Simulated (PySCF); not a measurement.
Cartesian coordinates in Å; atom numbers follow the order of the lines, from 1:
```xyz
6

Mo    0.0001    0.0004   -0.0468
Se    0.0025   -0.0098    2.1535
F     1.7706    0.0065   -0.5299
F    -0.0049    1.7739   -0.5191
F    -1.7721   -0.0020   -0.5238
F     0.0038   -1.7690   -0.5338
```

Geometry: PBE0-D3(BJ)/def2-SVP; GIAO absolute shieldings from PySCF 2.14.0 with density-fitted response routines, gas phase, scalar relativity only through the core potential, averaged over equivalent atoms.

At PBE0/pcSseg-1 (def2-TZVP on Mo) (149 basis functions, 10 s wall time on 1 thread of an x86-64 server CPU, shared host):
```
      atoms  σ (ppm)
        Se2  -1247.1
F3/F4/F5/F6    -61.2
```

**Question.** What do these become at B3LYP/pcSseg-1 (def2-TZVP on Mo)?

**Answer.** 
```tsv
atoms	σ at B3LYP/pcSseg-1 (def2-TZVP on Mo)	change
Se2	-1266.6	-19.5
F3/F4/F5/F6	-69.5	-8.3
```

The largest change is at Se2 (selenium bonded to Mo). Cost: 149 basis functions, 9.9 s wall time on 1 thread of an x86-64 server CPU, shared host.

Mo is described by an effective core potential, so it has no shielding of its own here; spin–orbit effects on the atoms bonded to it, which can be large, are absent, and the values of these neighbours are rough. Relativistic effects, spin–orbit coupling among them, are left out; they matter for Se and for the light atoms bonded to it.
